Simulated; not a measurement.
Starting geometry of a relaxation: Cl2H6Si3 (intended: SMILES [SiH3][Si@H](Cl)[SiH2]Cl), H6 moved onto Si4.

```xyz
11

Si     2.2331    -0.4573     0.1905
Si     0.3508     0.5186    -0.5063
Cl     0.1612     2.3956     0.4005
Si    -1.3872    -0.7598     0.0639
Cl    -3.1589     0.1530    -0.5763
H     -1.4880     0.7037    -0.0306
H      2.1847    -0.6147     1.6515
H      3.3835     0.3806    -0.1784
H      0.3873     0.6765    -1.9676
H     -1.2522    -2.0781    -0.5728
H     -1.4143    -0.9182     1.5254
```
Charge 0, spin multiplicity 1.

Calculation: PBE0/def2-TZVP, restricted.

After 37 energy evaluations the energy has fallen by 81.5 kcal/mol and it ends as a complex of ClH3Si2 + ClH3Si (closest contact H6···H9 3.2 Å), SMILES [SiH2]=[SiH]Cl.[SiH3]Cl. Against the start: No longer counted as bonds: Si2–Si4 (2.23 → 3.93 Å). The end point (C1): minimum of the loosely bound pieces.

Final geometry:
```xyz
11

Si     1.7952    -0.3860     0.3314
Si     1.3251     1.5993    -0.4275
Cl     0.2130     2.9167     0.6665
Si    -1.7191    -0.8465     0.0055
Cl    -3.7151    -1.3747     0.0776
H     -1.5736     0.2305    -1.0001
H      2.1189    -0.4704     1.7769
H      2.7886    -1.0806    -0.5277
H      1.0526     1.8365    -1.8655
H     -0.9533    -2.0502    -0.3914
H     -1.3323    -0.3747     1.3540
```

Another start of this set ends 49.1 kcal/mol lower at this level (the intended structure, SMILES [SiH3][Si@H](Cl)[SiH2]Cl; C1). Distances between the pieces and their soft modes are only loosely converged. Bonds are judged by distance (1.2 times the sum of covalent radii, 1.32 for bridging hydrogen, 1.5 where pieces are held stiffly; atoms across a flat four-ring of two O, N, S or halogen bridges, and doubly bridged s-block atoms, are not joined).
